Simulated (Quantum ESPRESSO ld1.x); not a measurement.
Input file for ld1.x (Quantum ESPRESSO 7.5):

```
 &input
    atom='Fm',
    iswitch=1,
    rel=2,
    dft='PBESOL',
    config='[Kr] 4d3 5s0 5p0',
    rel_dist='average',
    verbosity='high',
    lsmall=.true.,
    prefix='ld1',
    max_out_wfc=37,
    file_charge='ld1.rho',
 /
```

Command: `OMP_NUM_THREADS=1 ld1.x < ld1.in > ld1.out`

It prints:

```
     Program LD1 v.7.5 starts

     --------------------------- All-electron run ----------------------------

     dirac relativistic calculation

     atomic number is100.00
     dft =PBESOL   lsd =0 sic =0 latt =0  beta=0.20 tr2=1.0E-14
     Exchange-correlation= PBESOL
                           (   1   4  10   8   0   0   0)
     mesh =2153 r(mesh) = 100.56757 a.u. xmin = -8.00 dx = 0.00800
     1 Ry =  13.60569312 eV, c = 137.03599908

     n l j   nl                  e(Ry)          e(Ha)          e(eV)
     Spin orbit split results
     1 0 0.5 1S 1( 2.00)  -10738.880815483   -5369.440407742-146109.9168599
     2 0 0.5 2S 1( 2.00)   -2283.746807494   -1141.873403747 -31071.9582334
     2 1 0.5 2P 1( 2.00)   -2215.900072251   -1107.950036125 -30148.8563743
     2 1 1.5 2P 1( 4.00)   -1785.126394479    -892.563197239 -24287.8819090
     3 0 0.5 3S 1( 2.00)    -776.868142481    -388.434071241 -10569.8295436
     3 1 0.5 3P 1( 2.00)    -747.187997913    -373.593998957 -10166.0106048
     3 1 1.5 3P 1( 4.00)    -642.777963869    -321.388981935  -8745.4397226
     4 0 0.5 4S 1( 2.00)    -364.398712964    -182.199356482  -4957.8970630
     4 1 0.5 4P 1( 2.00)    -351.099750914    -175.549875457  -4776.9554665
     4 1 1.5 4P 1( 4.00)    -316.015071204    -158.007535602  -4299.6040810
     3 2 1.5 3D 1( 4.00)    -599.346572104    -299.673286052  -8154.5255344
     3 2 2.5 3D 1( 6.00)    -579.100439355    -289.550219677  -7879.0628652
     4 2 1.5 4D 1( 1.20)    -296.706643140    -148.353321570  -4036.8995341
     4 2 2.5 4D 1( 1.80)    -289.822193938    -144.911096969  -3943.2318309
     5 0 0.5 5S 1( 0.00)    -210.077811998    -105.038905999  -2858.2542420
     5 1 0.5 5P 1( 0.00)    -203.598440671    -101.799220336  -2770.0979041
     5 1 1.5 5P 1( 0.00)    -188.040684269     -94.020342135  -2558.4238448
     Averaged results
     1 0     1S 1( 2.00)  -10738.880815483   -5369.440407742-146109.9168599
     2 0     2S 1( 2.00)   -2283.746807494   -1141.873403747 -31071.9582334
     2 1     2P 1( 6.00)   -1928.717620403    -964.358810201 -26241.5400641
     3 0     3S 1( 2.00)    -776.868142481    -388.434071241 -10569.8295436
     3 1     3P 1( 6.00)    -677.581308551    -338.790654275  -9218.9633500
     4 0     4S 1( 2.00)    -364.398712964    -182.199356482  -4957.8970630
     4 1     4P 1( 6.00)    -327.709964441    -163.854982220  -4458.7212095
     3 2     3D 1(10.00)    -587.198892454    -293.599446227  -7989.2479329
     4 2     4D 1( 3.00)    -292.575973618    -146.287986809  -3980.6989122
     5 0     5S 1( 0.00)    -210.077811998    -105.038905999  -2858.2542420
     5 1     5P 1( 0.00)    -193.226603070     -96.613301535  -2628.9818646

     final scf error:  9.9E-15 reached in  24 iterations

     Etot =  -63750.746951 Ry,  -31875.373476 Ha, -867373.099379 eV

     Ekin =   84389.005873 Ry,   42194.502937 Ha, 1148170.916867 eV
     Encl = -158653.418295 Ry,  -79326.709147 Ha,-2158589.722231 eV
     Eh   =   11323.554405 Ry,    5661.777203 Ha,  154064.806298 eV
     Exc  =    -809.888935 Ry,    -404.944467 Ha,  -11019.100313 eV

     normalization and overlap integrals

     s(1S/1S) =  1.000000  <r> =   0.0120  <r2> =    0.0002  r(max) =   0.0069
     LC norm =  0.84396294 + SC norm =  0.15603706 =  1.00000000
     s(1S/2S) = -0.000000
     s(1S/3S) = -0.000000
     s(1S/4S) = -0.000000
     s(1S/5S) = -0.000000
     s(2S/2S) =  1.000000  <r> =   0.0493  <r2> =    0.0030  r(max) =   0.0422
     LC norm =  0.96255012 + SC norm =  0.03744988 =  1.00000000
     s(2S/3S) = -0.000000
     s(2S/4S) = -0.000000
     s(2S/5S) =  0.000000
     s(2P/2P) =  1.000000  <r> =   0.0395  <r2> =    0.0020  r(max) =   0.0302
     LC norm =  0.96244924 + SC norm =  0.03755076 =  1.00000000
     s(2P/3P) =  0.000000
     s(2P/4P) =  0.000000
     s(2P/5P) =  0.000000
     s(2P/2P) =  1.000000  <r> =   0.0508  <r2> =    0.0032  r(max) =   0.0396
     LC norm =  0.96946475 + SC norm =  0.03053525 =  1.00000000
     s(2P/3P) =  0.000000
     s(2P/4P) =  0.000000
     s(2P/5P) =  0.000000
     s(3S/3S) =  1.000000  <r> =   0.1278  <r2> =    0.0188  r(max) =   0.1194
     LC norm =  0.98670451 + SC norm =  0.01329549 =  1.00000000
     s(3S/4S) =  0.000000
     s(3S/5S) =  0.000000
     s(3P/3P) =  1.000000  <r> =   0.1194  <r2> =    0.0167  r(max) =   0.1102
     LC norm =  0.98677747 + SC norm =  0.01322254 =  1.00000000
     s(3P/4P) =  0.000000
     s(3P/5P) =  0.000000
     s(3P/3P) =  1.000000  <r> =   0.1387  <r2> =    0.0224  r(max) =   0.1294
     LC norm =  0.98876693 + SC norm =  0.01123307 =  1.00000000
     s(3P/4P) =  0.000000
     s(3P/5P) =  0.000000
     s(4S/4S) =  1.000000  <r> =   0.2576  <r2> =    0.0750  r(max) =   0.2553
     LC norm =  0.99409211 + SC norm =  0.00590789 =  1.00000000
     s(4S/5S) =  0.000000
     s(4P/4P) =  1.000000  <r> =   0.2525  <r2> =    0.0726  r(max) =   0.2493
     LC norm =  0.99418286 + SC norm =  0.00581714 =  1.00000000
     s(4P/5P) =  0.000000
     s(4P/4P) =  1.000000  <r> =   0.2809  <r2> =    0.0896  r(max) =   0.2788
     LC norm =  0.99484739 + SC norm =  0.00515261 =  1.00000000
     s(4P/5P) =  0.000000
     s(3D/3D) =  1.000000  <r> =   0.1188  <r2> =    0.0165  r(max) =   0.0993
     LC norm =  0.98894550 + SC norm =  0.01105450 =  1.00000000
     s(3D/4D) =  0.000000
     s(3D/3D) =  1.000000  <r> =   0.1243  <r2> =    0.0179  r(max) =   0.1034
     LC norm =  0.98940940 + SC norm =  0.01059060 =  1.00000000
     s(3D/4D) = -0.000000
     s(4D/4D) =  1.000000  <r> =   0.2674  <r2> =    0.0821  r(max) =   0.2615
     LC norm =  0.99503323 + SC norm =  0.00496677 =  1.00000000
     s(4D/4D) =  1.000000  <r> =   0.2748  <r2> =    0.0865  r(max) =   0.2700
     LC norm =  0.99518428 + SC norm =  0.00481572 =  1.00000000
     s(5S/5S) =  1.000000  <r> =   0.4400  <r2> =    0.2170  r(max) =   0.4542
     LC norm =  0.99677214 + SC norm =  0.00322786 =  1.00000000
     s(5P/5P) =  1.000000  <r> =   0.4387  <r2> =    0.2167  r(max) =   0.4542
     LC norm =  0.99682404 + SC norm =  0.00317596 =  1.00000000
     s(5P/5P) =  1.000000  <r> =   0.4757  <r2> =    0.2545  r(max) =   0.4960
     LC norm =  0.99710200 + SC norm =  0.00289800 =  1.00000000

     LC charge = 38.15136467 + SC charge =  0.84863533 = 39.00000000

     ------------------------ End of All-electron run ------------------------
```

Run on one thread of a shared host, so times are rough (Intel(R) Xeon(R) Processor @ 2.60GHz): 0.65 s of CPU time, 0.68 s wall, 24 iterations on 2153 mesh points.
